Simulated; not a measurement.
Results of a calculation; reference values are marked as such.
Problem. Isoelectronic series with 70 electrons, each ion in its NIST ground configuration. Code: a radial shooting solver on a logarithmic mesh with Libxc functionals. Model: Dirac Kohn-Sham, BLYP, spin-unpolarised, spherical densities, finite nucleus; open shells fill j = l - 1/2 first; Fermi nuclear charge, rms radius of each element as measured or else 0.836 A^(1/3) + 0.57 fm. Total energies (hartree) and mean radii <r> (bohr):

ion    configuration  E (hartree)   4f7/2   4f5/2   5p3/2   5p1/2
Yb     [Xe] 4f14 6s2  -14075.1787  0.8058  0.7791   1.492   1.370
Hf2+   [Xe] 4f14 5d2  -15095.7488  0.6832  0.6704   1.374   1.266
W4+    [Xe] 4f14 5d2  -16161.1322  0.6095  0.6003   1.252   1.159
Os6+   [Xe] 4f14 5d2  -17271.5475  0.5562  0.5485   1.151   1.067
Pt8+   [Xe] 4f14 5d2  -18427.7920  0.5143  0.5075   1.066  0.9894
Hg10+  [Xe] 4f14 5d2  -19630.6885  0.4799  0.4736  0.9943  0.9226
Pb12+  [Xe] 4f14 5d2  -20881.2553  0.4508  0.4449  0.9326  0.8645

Estimate the row of Po14+ ([Xe] 4f14 5d2).

Solution. E (hartree) -22180.5413; 4f7/2 0.4257; 4f5/2 0.4201; 5p3/2 0.8790; 5p1/2 0.8135.

Time and hardware: 8 timed runs behind this took 0.16 to 0.38 s of wall time each (median 0.17 s), on one thread (processor not recorded).
